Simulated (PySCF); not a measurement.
Compound: C8H6O.
InChI=1S/C8H6O/c1-3-7-4-6(2)8(9)5-7/h1,4H,2,5H2

Structure optimised with GFN2-xTB, isolated species.

Take the most abundant isotopes and a rigid rotor. 

Problem. Give the principal moments of inertia and the rotational constants in MHz.

Solution. Ia = 128.72, Ib = 454.61, Ic = 580.21 u·Å²; 505379 MHz·u·Å²/I gives A = 3926, B = 1112, C = 871.0 MHz.

Problem. Classify the top.

Solution. An asymmetric top. Ray's parameter κ = (2B − A − C)/(A − C) = -0.842; −1 is the prolate and +1 the oblate limit.

Problem. Is it planar, by Δ = Ic − Ia − Ib?

Solution. Not planar: Δ = Ic − Ia − Ib = -3.12 u·Å². For a rigid frame Δ = −2 Σ m c², so Σ m c² = 1.56 u·Å² lies off the ab plane, practically all of it from hydrogen. The atom farthest from that plane is 0.89 Å away.

Problem. Give the other two planar moments, Paa and Pbb, and the rms extents of the mass along the axes.

Solution. Paa = Σ m a² = (Ib + Ic − Ia)/2 = 453.05 and Pbb = Σ m b² = (Ia + Ic − Ib)/2 = 127.17 u·Å². With the mass M = 118.04 u, the rms extents √(P/M) along a, b and c are 1.96, 1.04, 0.11 Å.

Problem. Estimate the classical rotational partition function at 100 K, 200 K and 298.15 K.

Solution. Point group Cs, symmetry number σ = 1; q = (√π/σ)·√((kT/h)³/(ABC)), k/h = 20836.6 MHz/K: 86500 at 100 K, 245000 at 200 K, 445000 at 298.15 K.

Not checked by GFN2-xTB frequencies. No vibrational averaging or centrifugal distortion is included, and the geometry carries the error of its method.

These are computed values.

Cost: the B3LYP/pcJ-1 indirect spin-spin coupling run behind this (15 atoms in its input) took 91 s of wall time on one thread (processor not recorded).
